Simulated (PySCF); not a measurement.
## Structure from NMR data

Molecular formula: C2H9FSi2. Simulated spectra:

$^{1}$H NMR (500 MHz, computed): δ 5.74 (m, 1H), 4.08 (m, 1H), 3.69 (m, 1H), 0.46 (m, 3H), 0.22 (m, 3H).

$^{13}$C{$^{1}$H} NMR (computed): δ 3.0 (CH3), -10.2 (CH3).

- NMR shieldings at PBE0/pcSseg-1/GIAO
- structure optimised with GFN2-xTB
- run in PySCF 2.14
- non-relativistic, a single conformation, isolated molecule, rapidly exchanging positions averaged

Referencing at the same level of theory: $^{1}$H, $^{13}$C against TMS.

Question: Which candidate is it?
A. C[Si](C)(F)[SiH3]
B. C[SiH2][Si@H](C)F
C. C[C@H]([SiH3])[SiH2]F

Answer: B. 

1. Rings plus π bonds: 0.
2. 2 carbon signals for 2 carbons: no two carbons are equivalent.
3. Carbon types of the structure: 2 × CH3, leaving 3 H on heteroatoms.
4. δC 3.0, -10.2: methyl carbon bonded to Si; an electropositive neighbour leaves it electron-rich and shielded.
5. δH 5.74: hydrogen on a silicon bonded to C, F, Si.
6. δH 4.08, 3.69: hydrogen on a silicon bonded to C, Si.
7. δH 0.46, 0.22: hydrogen on a methyl carbon bonded to Si; an electropositive neighbour shields it, as in TMS itself.

The others: C[C@H]([SiH3])[SiH2]F has carbons computed at 12.8, 6.4, with a different DEPT pattern; C[Si](C)(F)[SiH3] would give 1 carbon signal, not 2.

Splittings by $^{19}$F in the carbon and heteronuclear signals aren't shown, as no couplings were computed. Shifts are as computed. Against solution values, carbons near 30 ppm lie about +3 ppm off and those near 130 ppm about +5 ppm (rms about the fit 2.1 ppm; single classes can miss by 10 ppm). Of 1328 compounds with measured shifts, 309 miss one by over three times the rms of a fit or turn the order of signals round; such compounds aren't used in these exercises. Signals without a measured value on file couldn't be tested in this way; 1H shifts scatter by 0.2 ppm about their fit, and single ones miss by 0.5 ppm. Multiplicities follow the n + 1 count of equivalent neighbours, as no J values were calculated; m marks all less simple cases, F and P coupling included.

Cost: 3 timed runs behind this (PBE0/pcSseg-1 NMR shielding; inputs of 14 atoms) took 14 to 30 s of wall time each, on one thread of Arm Neoverse N1 or Intel Xeon Platinum 8488C. The hosts were shared with other jobs.
